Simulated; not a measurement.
Tetracyanoporphyrin complexes: binding per atom (eV) at several levels, gas phase, relaxed structures. Binding counts from free atoms in the multiplicity of their measured ground term, without zero-point energy. Singlets are spin-restricted. Names give formal oxidation states. The structures are stationary points that may keep the symmetry of their start. Remarks come from the PBE and PBE0 runs and from stability tests at other levels; not every state was tested.

| species | state | geometry | r2SCAN-D4/def2-SVP | PBE0-D4/def2-SVP | remarks |
| --- | --- | --- | --- | --- | --- |
| MnN tetracyanoporphyrin (C24H8MnN9) | singlet | r2SCAN-D4/def2-SVP | 5.78 | 5.84 | restricted SCF unstable in HF |
| CrCl tetracyanoporphyrin (C24H8ClCrN8) | quartet | PBE-D4/def2-SVP | 5.78 | 5.86 | – |
| MnCl tetracyanoporphyrin (C24H8ClMnN8) | quintet | r2SCAN-D4/def2-SVP | 5.77 | 5.85 | – |

(1) Estimate the column for PBE-D4/def2-SVP.

(1) MnN tetracyanoporphyrin (C24H8MnN9) 6.13; CrCl tetracyanoporphyrin (C24H8ClCrN8) 6.10; MnCl tetracyanoporphyrin (C24H8ClMnN8) 6.08.

Run times: 22 timed runs behind this (inputs of 42 atoms) took 3.9 to 81 s of wall time each (median 11 s), on one NVIDIA H100 GPU, with 2 threads of AMD EPYC 7R13. The hosts and some GPUs were shared with other jobs. The program was a development build.
